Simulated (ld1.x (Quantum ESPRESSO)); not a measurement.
**Ca (Z = 20): ultrasoft pseudisation with LDA (PZ), scalar-relativistic reference atom.**

```
Element                 : Ca (Z = 20)
Generator               : ld1.x (Quantum ESPRESSO) 7.5
Type                    : ultrasoft
Functional              : LDA (PZ)
Relativity              : scalar-relativistic
Frozen core             : [Ne]
Valence charge          : 10
Reference configuration : 3s2 3p6 3d0 4s1.75 4p0.25
Partial waves           : 3s (bound): rcut 1.55, rcutus 1.70 bohr; 4s (bound): rcut 1.55, rcutus 1.70 bohr; 3p (bound): rcut 0.30, rcutus 0.35 bohr; 4p (bound): rcut 0.30, rcutus 0.35 bohr; 3d (bound, empty): rcut 2.10, rcutus 2.30 bohr; 3d channel at 3.25 Ry: rcut 2.10, rcutus 2.30 bohr; 4f channel at 0.3 Ry: rcut 2.10, rcutus 2.45 bohr
Local potential         : all-electron potential smoothed inside 1.25 bohr (lloc = -1)
Core correction         : a·sin(br)/r model core inside 0.20 bohr
Augmentation charge     : built from norm-conserving waves at rcut, not smoothed further
```

All-electron outer shells of the reference configuration (LDA (PZ), scalar-relativistic, ld1.x):

```tsv
shell	level (eV)	outermost node (bohr)	outermost maximum (bohr)
2s	-413.48	0.10	0.30
2p	-334.95	–	0.25
3s	-47.18	0.45	0.99
3p	-28.33	0.42	1.04
4s	-4.05	1.43	3.29
3d	-2.42	–	1.27
4p	-1.59	1.62	4.34
```

Does the generator finish with these settings?

No. ld1.x (Quantum ESPRESSO) 7.5 stopped with "chargeps: negative rho": the pseudo-density turned negative during the self-consistent test, most likely because a state had been found with a wrong node count and its wave set to zero before. The 3p radius of 0.30 bohr lies inside the outermost node of the all-electron wave at 0.42 bohr. Before that it printed "Warning: n=2, l=1 expected 0 nodes, found 1".

Timing: the calculation behind this lasted 0.49 s of wall time on one thread (processor not recorded).
